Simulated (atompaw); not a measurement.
# V: variants of one PAW (atompaw) potential

Base potential:

* Element: vanadium
* Generator: atompaw 4.2.0.5
* Type: PAW
* Functional: LDA (PW92)
* Relativity: scalar-relativistic
* Frozen core: [Ar]
* Valence charge: 5
* Reference configuration: 3d3 4s1.5 4p0.5
* Partial waves: 4s (bound): rc 3.00 bohr; 4s channel at 2.05 Ry: rc 3.00 bohr; 4p (bound): rc 3.00 bohr; 4p channel at 1.05 Ry: rc 3.00 bohr; 3d (bound): rc 2.55 bohr; 3d channel at 2.65 Ry: rc 2.55 bohr
* Local potential: troulliermartins scheme with l = 3 at 1 Ry, radius 2.30 bohr
* Core correction: smooth core density matched at 2.15 bohr
* Augmentation charge: sinc compensation charge, radius 2.80 bohr; PAW radius 3.00 bohr; waves and projectors: custom rrkj gramschmidtortho

Cutoffs, loose and tight: the cutoffs (Ry, on a coarse ladder) from which the occupation-weighted sum of valence levels, in a spherical-Bessel basis at the reference potential, stays within 10 and 1 mRy of its value at 400 Ry. They see the waves, projectors and local potential, not the compensation charge or the core. A dash means not determined.

A true bound ghost makes a file unfit for plane-wave use even where its test errors are small: the radial tests pick states by their node count and pass the ghost by.

```tsv
change	outcome	cutoff, loose	cutoff, tight	bound ghosts
base	generated	15 Ry	18 Ry	none
local potential troulliermartins scheme with l = 3 at 1 Ry, radius 1.22 bohr	failed: atompaw: The overlap operator has at least one negative eigenvalue!	–	–	–
augmentation besselshape compensation charge, radius 2.80 bohr; PAW radius 3.00 bohr; waves and projectors: custom rrkj gramschmidtortho	generated	15 Ry	18 Ry	none
all radii scaled by about 1.13 (s 3.40, p 3.40, d 2.90 bohr); local potential troulliermartins scheme with l = 3 at 1 Ry, radius 2.62 bohr; augmentation sinc compensation charge, radius 3.18 bohr; PAW radius 3.40 bohr; waves and projectors: custom rrkj gramschmidtortho; core correction smooth core density matched at 2.44 bohr	generated	10 Ry	12 Ry	none
wave 3d channel at 2.65 Ry: rc 2.55 bohr becomes 3d channel at 11.4 Ry: rc 2.55 bohr	generated	15 Ry	18 Ry	none
core correction smooth core density matched at 1.60 bohr	generated	15 Ry	18 Ry	none
functional PBE	generated	15 Ry	18 Ry	none
augmentation sinc compensation charge, radius 2.80 bohr; PAW radius 3.00 bohr; waves and projectors: custom rrkj vanderbiltortho	generated	15 Ry	18 Ry	none
wave 4p channel at 1.05 Ry: rc 3.00 bohr becomes 4p channel at 1.05 Ry: rc 2.70 bohr	generated	15 Ry	18 Ry	none
```

Task: What comes out with this change to the base: reference 3d2 4s0 4p0?

Result: outcome: generated; cutoff, loose: 15 Ry; cutoff, tight: 18 Ry; bound ghosts: s.

Task: What comes out with this change to the base: augmentation sinc compensation charge, radius 2.80 bohr; PAW radius 3.00 bohr; waves and projectors: custom polynom2 7 10 vanderbiltortho?

Result: outcome: generated; cutoff, loose: 25 Ry; cutoff, tight: 50 Ry; bound ghosts: none.

Time and hardware: 11 timed runs behind this (1 unconverged or failed) lasted 2.4 to 12 s of wall time each (median 9.2 s), on one thread (processor not recorded).
